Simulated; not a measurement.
mer-MoBr3(THF)3 (C12H24Br3MoO3). The state is a quartet with charge 0. Geometry r2SCAN-D4/def2-SVP; atoms count from 1.

Cartesian coordinates in Å:
```
Br -2.251 -1.183 0.674
Br 1.839 1.882 0.013
Br -1.274 2.162 2.143
C 1.898 -1.486 -0.859
C 1.878 -2.665 -1.816
C 0.932 -2.163 -2.911
C -0.146 -1.458 -2.101
C -0.789 2.551 -1.933
C -1.959 3.069 -2.747
C -3.102 2.962 -1.736
C -2.829 1.624 -1.074
C 0.255 -1.631 2.833
C 1.236 -1.821 3.972
C 1.575 -0.373 4.323
C 1.705 0.275 2.957
Mo -0.297 0.505 0.495
O 0.556 -0.943 -0.940
O -1.367 1.477 -1.126
O 0.780 -0.482 2.101
H 2.088 -1.747 0.193
H 2.607 -0.696 -1.161
H 2.882 -2.919 -2.188
H 1.455 -3.558 -1.325
H 1.455 -1.448 -3.568
H 0.520 -2.968 -3.538
H -0.621 -0.607 -2.613
H -0.935 -2.139 -1.740
H 0.040 2.119 -2.512
H -0.381 3.313 -1.250
H -1.784 4.093 -3.108
H -2.148 2.420 -3.620
H -3.027 3.772 -0.992
H -4.103 3.000 -2.191
H -3.134 1.567 -0.021
H -3.256 0.770 -1.623
H 0.181 -2.468 2.123
H -0.758 -1.381 3.185
H 0.791 -2.385 4.806
H 2.135 -2.362 3.631
H 0.743 0.088 4.881
H 2.494 -0.265 4.919
H 1.406 1.331 2.923
H 2.709 0.168 2.517
```

In the def2 sets Mo takes a core potential; there is no spin–orbit coupling. Single mean-field runs in def2-TZVP are fitted with def2-universal-jkfit.

**Question.** Estimate the Mulliken populations of the heavy atoms from the PBE0/def2-TZVP orbitals of the program.

**Answer.** 
| atom | charge (e) | spin (α − β) | d electrons |
| --- | --- | --- | --- |
| Br1 | -0.47 | 0.02 | – |
| Br2 | -0.47 | 0.02 | – |
| Br3 | -0.44 | 0.02 | – |
| C4 | -0.08 | 0.00 | – |
| C5 | -0.18 | 0.00 | – |
| C6 | -0.18 | 0.00 | – |
| C7 | -0.07 | 0.00 | – |
| C8 | -0.10 | 0.00 | – |
| C9 | -0.17 | 0.00 | – |
| C10 | -0.16 | 0.00 | – |
| C11 | -0.09 | 0.00 | – |
| C12 | -0.10 | 0.00 | – |
| C13 | -0.17 | 0.00 | – |
| C14 | -0.16 | 0.00 | – |
| C15 | -0.09 | 0.00 | – |
| Mo16 | 0.70 | 2.98 | 4.27 |
| O17 | -0.30 | -0.01 | – |
| O18 | -0.33 | -0.02 | – |
| O19 | -0.33 | -0.02 | – |
Mulliken values depend strongly on the basis.

**Question.** Where does the spin sit?

**Answer.** Summed by element: Br 0.06, C -0.01, Mo 2.98, O -0.06, H 0.02, of 3 unpaired in all. Largest on single atoms: Mo16 2.98, Br3 0.02, O18 -0.02.

**Question.** And the Mayer bond orders between heavy atoms (over 0.3)?

**Answer.** Br1–Mo16 0.92 (2.59 Å); Br2–Mo16 0.92 (2.59 Å); Br3–Mo16 0.95 (2.53 Å); Mo16–O18 0.32 (2.17 Å); Mo16–O19 0.32 (2.17 Å); C4–C5 1.03 (1.52 Å); C4–O17 0.88 (1.45 Å); C5–C6 1.01 (1.53 Å); C6–C7 1.03 (1.52 Å); C7–O17 0.88 (1.45 Å); C8–C9 1.02 (1.52 Å); C8–O18 0.85 (1.46 Å); C9–C10 1.00 (1.53 Å); C10–C11 1.02 (1.52 Å); C11–O18 0.83 (1.47 Å); C12–C13 1.02 (1.52 Å); C12–O19 0.85 (1.46 Å); C13–C14 1.00 (1.53 Å); C14–C15 1.02 (1.52 Å); C15–O19 0.83 (1.47 Å).
